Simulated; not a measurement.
Values are calculated unless marked as measured or tabulated.
Species: Mc. Configuration: [Rn] 5f14 6d10 7s2 7p3 (a chosen configuration; the ground configuration is not known). Code: a radial shooting solver on a logarithmic mesh with Libxc functionals. Model: scalar-relativistic Kohn-Sham, Wu-Cohen GGA, spin-polarised, spherical densities, finite nucleus; open shells are filled with parallel spins first (spin-orbit coupling, left out, can overturn this in heavy ions); Fermi nuclear charge, rms radius 6.1 fm (estimated from 0.836 A^(1/3) + 0.57 fm).

Normalised radial functions P(r) = r R(r), r in bohr:

```
   r/bohr * 7s up, o 7s down, + 7p down (the largest magnitude, 0.792, reaches the edge; | marks zero, & curves that meet)
 0.001141                             + &
 0.001858                             +  &
 0.003003                             +  &
 0.004853                             |+&
 0.007842                             |&
  0.01278                           & | +
  0.02065                         &   |  +
  0.03337                          &  | +
  0.05392                           + |  &
  0.08784                          +  |   &
    0.142                       &     | +
   0.2294                            &|  +
   0.3708                       +     |         &
    0.604                 &           | +
   0.9761                           & |        +
    1.577                    +        |                         *o
    2.549        +                    |                   o*
    4.153              +              |    &
    6.711                         +   &
    10.85                            +&
```

7s up: eigenvalue -18.797 eV, 6 radial nodes at r = 0.00943, 0.0422, 0.111, 0.238, 0.480, 1.01 bohr, <r> = 2.07 bohr, 90 % of the charge inside 2.99 bohr. 7s down: eigenvalue -17.705 eV, 6 radial nodes at r = 0.00943, 0.0422, 0.111, 0.238, 0.480, 1.01 bohr, <r> = 2.03 bohr, 90 % of the charge inside 2.92 bohr. 7p down (empty): eigenvalue -2.981 eV, 5 radial nodes at r = 0.0436, 0.123, 0.273, 0.568, 1.28 bohr, <r> = 3.24 bohr, 90 % of the charge inside 4.89 bohr.

Time and hardware: the run behind this took 0.43 s of wall time on one thread (processor not recorded).
